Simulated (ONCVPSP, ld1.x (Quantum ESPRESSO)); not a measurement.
Hardness and transferability of assorted potentials

Generated with ld1.x 7.5 (TM, RRKJ, ultrasoft, PAW), atompaw 4.2 or ONCVPSP 4.0.1. The cutoff is in Ry: for ld1.x and atompaw files where the sum of valence levels is converged to 10 mRy in a Bessel basis, for ONCV files where the hardest occupied wave has 1 mHa per electron of residual kinetic energy. The error is the largest all-electron minus pseudo excitation energy over each file’s own test configurations (ionisations up to +4, promotions, holes and added fractions of an electron), all of which were solved. The labels leave out finer settings (local radius, basis sizes, second energies), which also bear on the numbers. Spin-polarised tests are not counted. The rows are a selection from randomly drawn settings: files with unsolved tests, undetermined cutoffs or missed reference levels are left out.

A true bound ghost makes a file unfit for plane-wave use even where its test errors are small: the radial tests pick states by their node count and pass the ghost by.

```tsv
element	potential	cutoff (Ry)	largest error (meV)	bound ghosts
Cl	TM, PBE, fully relativistic, rc 0.95/1.25 (sp), local s, core correction no, reference 3s2 3p5	140	+323	none
K	RRKJ, PBE, scalar-relativistic, rc 4.00/1.20/4.20 (spd), local s, core correction no, reference 3p6 3d0 4s0.75 4p0	80	-267	none
Co	ONCV, LDA (Perdew-Zunger), scalar-relativistic, rc 2.08/1.38/1.22 (spd), local smoothed, core correction yes, reference 3p6 3d7 4s1.5 4p0.5, qcut 3.3/10.9/16.3, projectors 2/2/2	162	-25	none
I	ONCV, PBE, scalar-relativistic, rc 1.75/1.55/1.05 (spd), local smoothed, core correction yes, reference 4d10 5s2 5p5, qcut 3.7/5.3/12.9, projectors 3/2/1	130	-411	s, p
Tm	ONCV, PBE, scalar-relativistic, rc 1.95/1.88/2.25 (spd), local smoothed, core correction no, reference 5s2 5p6 5d1 6s1.5, qcut 7.3/4.9/4.6, projectors 2/2/1	33	+22	none
U	ONCV, PBEsol, scalar-relativistic, rc 1.80/2.60/1.20/1.75 (spdf), local smoothed, core correction yes, reference 5d10 5f3 6s2 6p6 6d1, qcut 4.7/6.5/10.3/10.3, projectors 2/2/2/2	86	+10.0	s, p
```

Fill in the row for Ga: ONCV, PBE, scalar-relativistic, rc 1.10/0.90/0.70 (spd), local smoothed, core correction yes, reference 3s2 3p6 3d10 4s2, qcut 12.1/17.9/13.7, projectors 2/2/2.

cutoff 929 Ry, largest error -14 meV, bound ghosts: none.

Cost: 7 timed runs behind this took 3.6 to 11 s of wall time each (median 8.6 s), on one thread (processor not recorded).
